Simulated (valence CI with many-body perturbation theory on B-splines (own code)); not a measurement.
# From CI to CI+MBPT in Cf¹⁶⁺

Computed by valence CI with perturbative core correlation (CI+MBPT): four valence electrons over a frozen Dirac-Fock core [Xe] 4f14 5d10, radial functions for each j: 8 s, 8 p, 9 d, 9 f, 6 g, 3 h, 2 i, with the one-electron correlation potential Σ1 (screened to all orders), the two-electron term Σ2, the three-electron term Σ3, Breit, model QED; selected single and double excitations, second order for the rest, scaled by the run's own slope (own B-spline code, finite nucleus).

No measured levels were compared; by estimate terms of the open shell hold to a few per cent of their energy, and close levels can change places; configurations with another count of f electrons can be misplaced by thousands of cm⁻¹. Core correlation moves these levels by up to 22000 cm⁻¹, and in measured spectra 5 to 20 % of such shifts remained as error; rates that hang on mixing are uncertain with them.

Each rung adds one term. CI alone is the Dirac-Coulomb CI over the frozen core; QED comes last and gives the full result, which names the levels. Energies are above (5f5/2 6s^2 6p1/2) J=3 on the same rung, in eV. A blank means that the level has no clear partner on that rung.

Levels are named by their leading jj configuration (3d3/2^4 stands for four electrons in 3d with j = 3/2), which in mixed levels can hold well under half, so a name can repeat and another be missing. Letters in brackets count levels of one name in rising energy.

```tsv
Level	CI alone	+ Σ1	+ Σ2	+ Σ3	+ Breit	Full
(5f5/2 6s^2 6p1/2) J=2	0.921	0.945	0.703	0.720	0.613	0.591
(5f5/2^2 6s^2) J=4			1.395	1.445	0.962	0.877
(6s^2 6p1/2^2) J=0	-0.954	-1.198	0.340	0.401	0.854	0.930
(5f5/2^2 6s^2) J=2	4.711	4.945	3.113	3.134	2.737	2.672
(5f7/2 6s^2 6p1/2) J=4			3.082	3.077	2.820	2.795
(5f7/2 6s^2 6p1/2) J=3	2.973	3.101	2.998	3.015	2.889	2.887
(5f5/2 5f7/2 6s^2) J=5	5.408	5.765	3.861	3.902	3.327	3.249
(5f5/2 5f7/2 6s^2) J=3	6.269	6.620	4.757	4.799	4.290	4.226
(5f5/2 5f7/2 6s^2) J=4	6.531	6.861	5.287	5.272	4.853	4.808
(5f5/2 5f7/2 6s^2) J=6	7.128	7.551	5.632	5.672	5.055	4.983
(5f5/2 5f7/2 6s^2) J=2	8.075	8.437	6.428	6.481	5.926	5.849
(5f5/2^2 6s^2) J=0	8.062	8.334	6.335	6.378	5.943	5.873
(5f7/2^2 6s^2) J=4	8.566	9.047	7.267	7.308	6.674	6.609
(5f5/2 5f7/2 6s^2) J=1	8.976	9.347	7.245	7.312	6.760	6.683
(5f7/2^2 6s^2) J=6	9.639	10.064	7.944	7.986	7.368	7.296
(5f7/2^2 6s^2) J=2	10.795	11.277	9.304	9.356	8.729	8.662
(5f7/2^2 6s^2) J=0	14.898	15.374	13.714	13.739	13.161	13.095
(5f5/2^2 6s 6p1/2) J=4 [a]	27.522	27.831	26.817	26.791	26.440	26.104
(5f5/2 6s^2 6p3/2) J=3	25.658	26.040	26.341	26.413	26.145	26.153
(5f5/2 6s^2 6p3/2) J=2			26.491	26.627	26.576	26.616
(6s^2 6p1/2 6p3/2) J=1	24.179	24.299	26.275	26.328	26.582	26.684
(5f5/2^2 6s 6p1/2) J=2 [a]	27.853		27.646	27.668	27.424	27.102
(5f5/2 6s^2 6p3/2) J=4	27.014	27.426	27.723	27.702	27.418	27.429
(5f5/2^2 6s 6p1/2) J=5	29.439	29.801	28.626	28.657	28.263	27.927
(5f5/2 6s^2 6p3/2) J=1	27.788	28.183	28.303	28.283	28.022	28.031
(6s^2 6p1/2 6p3/2) J=2			28.127	28.122	28.097	28.158
(5f5/2^3 6s) J=4			29.395	29.459	28.686	28.284
(5f5/2 6s 6p1/2^2) J=3			28.870	28.921	28.800	28.497
(5f5/2 6s 6p1/2^2) J=2			29.218	29.237	29.045	28.727
(5f5/2^2 6s 6p1/2) J=1 [a]	31.053	31.430	29.695	29.767	29.282	28.923
(5f5/2^2 6s 6p1/2) J=3 [a]			29.620	29.686	29.350	29.018
```

(1) How does the ionisation energy move along the ladder, and which term matters most?

Results:

(1) CI alone 300.12, + Σ1 303.04, + Σ2 301.60, + Σ3 301.57, + Breit 301.13, + QED 301.12 eV. The largest step is Σ1, 2.92 eV. NIST lists 310 ± 15 eV (theoretical).

Run time: the run behind this needed 7.5 min (wall time) on one thread of Intel Xeon at 2.3 GHz. The host was shared with other jobs, which can slow a run.
